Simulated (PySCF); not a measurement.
Isomers of C8H10N2, mass 134.084 u with the commonest isotopes. Theory: PBE0/pcSseg-1 in PySCF (dipole) on a GFN2-xTB geometry, gas phase. One conformer each, none proved a minimum here; rigid rotors.

Problem. Order these by rotational constant A, largest first.
A. `[CH:1]#[C:2][CH2:3][N:4]1[CH2:5][CH2:6][C:7]([CH:8]=[CH2:9])=[N:10]1` with C2–C3–N4–C5 67°, C6–C7–C8–C9 0°
B. `[CH3:1]/[N:2]=[CH:3]\[c:4]1[cH:5][cH:6][n:7][cH:8][c:9]1[CH3:10]` with N2–C3–C4–C5 -57°
C. `[CH2:1]=[CH:2][CH2:3][n:4]1[cH:5][c:6]([CH:7]=[CH2:8])[cH:9][n:10]1` with C1–C2–C3–N4 -127°, C2–C3–N4–C5 63°, C5–C6–C7–C8 5°
D. `[CH2:1]=[CH:2][c:3]1[cH:4][cH:5][n:6][n:7]1[CH:8]1[CH2:9][CH2:10]1` with C1–C2–C3–C4 1°, N6–N7–C8–C9 -26°
E. `[N:1]#[C:2][C@H:3]1[CH2:4][CH2:5][C@H:6]([C:7]#[N:8])[CH2:9][CH2:10]1` with C2–C3–C4–C5 65°, C3–C4–C5–C6 57°, C4–C5–C6–C7 65°, C5–C6–C9–C10 57°

Solution. A (4750 MHz), E (2853 MHz), C (2667 MHz), B (2182 MHz), D (2078 MHz).

Problem. Order these by radius of gyration √(Σ m r²/M), smallest first.
A. `[N:1]#[C:2][C@H:3]1[CH2:4][CH2:5][C@H:6]([C:7]#[N:8])[CH2:9][CH2:10]1` with C2–C3–C4–C5 65°, C3–C4–C5–C6 57°, C4–C5–C6–C7 65°, C5–C6–C9–C10 57°
B. `[CH:1]#[C:2][CH2:3][n:4]1[cH:5][c:6]([CH3:7])[c:8]([CH3:9])[n:10]1` with C2–C3–N4–C5 -54°
C. `[CH3:1]/[N:2]=[CH:3]\[c:4]1[cH:5][cH:6][n:7][cH:8][c:9]1[CH3:10]` with N2–C3–C4–C5 -57°
D. `[CH:1]#[C:2][CH2:3][N:4]1[CH2:5][CH2:6][C:7]([CH:8]=[CH2:9])=[N:10]1` with C2–C3–N4–C5 67°, C6–C7–C8–C9 0°
E. `[CH2:1]=[CH:2][CH2:3][n:4]1[cH:5][c:6]([CH:7]=[CH2:8])[cH:9][n:10]1` with C1–C2–C3–N4 -127°, C2–C3–N4–C5 63°, C5–C6–C7–C8 5°

Solution. A (2.170 Å), C (2.221 Å), B (2.388 Å), E (2.471 Å), D (2.543 Å).

Problem. Order these by out-of-plane moment Σ m c² = (Ia + Ib − Ic)/2, smallest first.
A. `[CH:1]#[C:2][CH2:3][n:4]1[cH:5][c:6]([CH3:7])[c:8]([CH3:9])[n:10]1` with C2–C3–N4–C5 -54°
B. `[H]/[N:2]=[CH:3]\[C@@H:4]1[C@H:5]2[CH:6]=[CH:7][C@@H:8](/[CH:9]=[N:10]/[H])[C@@H:12]12` with N2–C3–C4–C5 -148°, C7–C8–C9–N10 18°
C. `[CH:1]#[C:2][CH2:3][N:4]1[CH2:5][CH2:6][C:7]([CH:8]=[CH2:9])=[N:10]1` with C2–C3–N4–C5 67°, C6–C7–C8–C9 0°
D. `[CH2:1]=[CH:2][CH2:3][n:4]1[cH:5][c:6]([CH:7]=[CH2:8])[cH:9][n:10]1` with C1–C2–C3–N4 -127°, C2–C3–N4–C5 63°, C5–C6–C7–C8 5°
E. `[N:1]#[C:2][C@H:3]1[CH2:4][CH2:5][C@H:6]([C:7]#[N:8])[CH2:9][CH2:10]1` with C2–C3–C4–C5 65°, C3–C4–C5–C6 57°, C4–C5–C6–C7 65°, C5–C6–C9–C10 57°
F. `[CH3:1]/[N:2]=[CH:3]\[c:4]1[cH:5][cH:6][n:7][cH:8][c:9]1[CH3:10]` with N2–C3–C4–C5 -57°
G. `[CH2:1]=[CH:2][c:3]1[cH:4][cH:5][n:6][n:7]1[CH:8]1[CH2:9][CH2:10]1` with C1–C2–C3–C4 1°, N6–N7–C8–C9 -26°

Solution. G (16.20 u·Å²), D (17.65 u·Å²), C (19.04 u·Å²), F (30.51 u·Å²), A (30.93 u·Å²), B (55.79 u·Å²), E (75.42 u·Å²).

| SMILES | point group | Ia (u·Å²) | Ib (u·Å²) | Ic (u·Å²) | κ | μa (D) | μb (D) | μc (D) |
| --- | --- | --- | --- | --- | --- | --- | --- | --- |
| N#C[C@H]1CC[C@H](C#N)CC1 | C2h | 177.13 | 529.72 | 556.01 | -0.95 | 0.00 | 0.00 | 0.00 |
| C/N=C\c1ccncc1C | C1 | 231.61 | 460.21 | 630.80 | -0.57 | 0.65 | 0.44 | 0.23 |
| C=Cc1ccnn1C1CC1 | C1 | 243.23 | 415.05 | 625.87 | -0.35 | 0.15 | 2.00 | 0.02 |
| C#CCn1cc(C)c(C)n1 | C1 | 179.51 | 615.79 | 733.45 | -0.88 | 0.56 | 1.56 | 0.54 |
| C=CCn1cc(C=C)cn1 | C1 | 189.49 | 646.79 | 800.97 | -0.85 | 1.31 | 1.70 | 0.44 |
| C#CCN1CCC(C=C)=N1 | C1 | 106.40 | 779.53 | 847.84 | -0.97 | 0.59 | 1.81 | 0.76 |
| [H]/N=C\[C@@H]1[C@H]2C=C[C@@H](/C=N/[H])[C@H]21 | C1 | 244.93 | 453.09 | 586.43 | -0.58 | 2.65 | 0.07 | 1.48 |

Time and hardware: 7 timed runs behind this (PBE0/pcSseg-1 NMR shielding; inputs of 20 atoms) took 42 to 82 s of wall time each (median 49 s), on one thread of Arm Neoverse V1 (where recorded). Some hosts were shared with other jobs.
